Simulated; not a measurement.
The numbers below are computed, except where a source is named.
No2+, configuration [Rn] 5f14. Code: a radial shooting solver on a logarithmic mesh with Libxc functionals. Model: Dirac Kohn-Sham, LDA (Slater exchange, Perdew-Wang correlation), spin-unpolarised, spherical densities, point nucleus.

Radial electron density D(r) = 4 pi r^2 rho(r):

```
   r/bohr * D(r) (the largest magnitude, 202, reaches the edge; | marks zero)
0.0008884 |         *
 0.001026 |           *
 0.001185 |             *
 0.001379 |               *
 0.001593 |                  *
 0.001855 |                     *
 0.002142 |                        *
 0.002493 |                            *
  0.00288 |                               *
 0.003326 |                                  *
 0.003872 |                                      *
 0.004471 |                                         *
 0.005205 |                                           *
 0.006011 |                                             *
 0.006943 |                                             *
 0.008082 |                                             *
 0.009334 |                                            *
  0.01087 |                                          *
  0.01255 |                                        *
  0.01449 |                                       *
  0.01687 |                                       *
  0.01949 |                                         *
  0.02268 |                                            *
   0.0262 |                                                *
   0.0305 |                                                    *
  0.03522 |                                                      *
  0.04068 |                                                     *
  0.04736 |                                                 *
  0.05469 |                                              *
  0.06367 |                                            *
  0.07353 |                                              *
  0.08492 |                                                  *
  0.09886 |                                                      *
   0.1142 |                                                    *
   0.1329 |                                             *
   0.1535 |                                      *
   0.1787 |                                   *
   0.2064 |                                     *
   0.2383 |                                        *
   0.2775 |                                      *
   0.3204 |                               *
    0.373 |                     *
   0.4308 |                *
   0.4975 |              *
   0.5792 |              *
   0.6689 |             *
   0.7787 |           *
   0.8994 |        *
    1.039 |      *
    1.209 |    *
    1.396 |   *
    1.626 | *
    1.877 |*
    2.186 |*
    2.524 *
    2.915 *
    3.394 *
    3.919 *
    4.563 *
    5.269 *
```

D(r) has 5 maxima, at r = 0.00705, 0.0361, 0.102, 0.246, 0.548 bohr, and minima at 0.0155, 0.0632, 0.179, 0.522 bohr, inside which lie 2.13, 10.72, 30.40, 64.68 electrons.

Timing: the run behind this took 0.21 s of wall time on one thread (processor not recorded).
